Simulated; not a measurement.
Reactions of CH$_{5}$BF$_{2}$OSi (`COB(F)[SiH2]F`).

Gas-phase electronic energies from the program, PBE0-D4/def2-TZVP geometries. CCSD(T)/CBS is the MP2 limit (def2-TZVPP, def2-QZVPP) plus CCSD(T) − MP2 in def2-TZVPP, frozen cores. This one scheme is used for every species. Functionals use def2-TZVPP. For Br outer-core shells are correlated without core-valence functions, which leaves a few kJ/mol of doubt a bond. Scalar relativity is left out up to krypton. Each species was taken in one conformer, which may not be the lowest.

```csv
reaction,PBE-D4 (eV),HF/CBS(def2) (eV),r2SCAN-D4 (eV),CCSD(T)/CBS(def2) (eV)
`COB(F)[SiH2]F` + `CC[SiH2]Br` → `COB(F)Br` + `CC[SiH2][SiH2]F`,0.02,0.17,0.05,0.09
`COB(F)[SiH2]F` + CH₄ → `COB(C)F` + `F[SiH3]`,-0.14,-0.41,-0.24,-0.29
`COB(F)[SiH2]F` → `BOC[SiH](F)F`,-0.04,-0.28,-0.15,-0.25
`COB(F)[SiH2]F` → `COB(F)F` + `[SiH2]`,2.15,1.74,2.24,2.06
`COB(F)[SiH2]F` + `B[SiH2]O` → `B[SiH2]O[SiH2]F` + `COBF`,-1.42,-2.01,-1.64,-1.71
`COB(F)[SiH2]F` + `[SiH3]S` → `COB(F)S` + `F[SiH2][SiH3]`,-0.30,-0.27,-0.31,-0.26
`COB(F)[SiH2]F` + H₂O → `COB(O)F` + `F[SiH3]`,-1.38,-1.89,-1.57,-1.54
`COB(F)[SiH2]F` + silanol → `COB(F)O[SiH3]` + `F[SiH3]`,-1.40,-1.94,-1.60,-1.62
`COB(F)[SiH2]F` + `C[Si]N` → `CB(F)[SiH2]F` + `CO[Si]N`,0.05,-0.06,0.01,0.01
`COB(F)[SiH2]F` → `COBF` + `F[SiH]`,1.86,1.58,2.01,1.78
```

Largest T1 diagnostic: 0.015, for `F[SiH]`.

Wall-clock times of runs on species here (3 to 14 atoms): PBE-D4/def2-TZVPP single point (24 runs), 0.25 to 4.3 s each; PBE0-D4/def2-TZVP vibrational analysis (18 runs), 0.8 s to 3.4 min each. They ran on 2 to 4 threads of various AMD EPYC, Arm Neoverse and Intel Xeon processors (where recorded). Some hosts were shared, and the program was a development build.
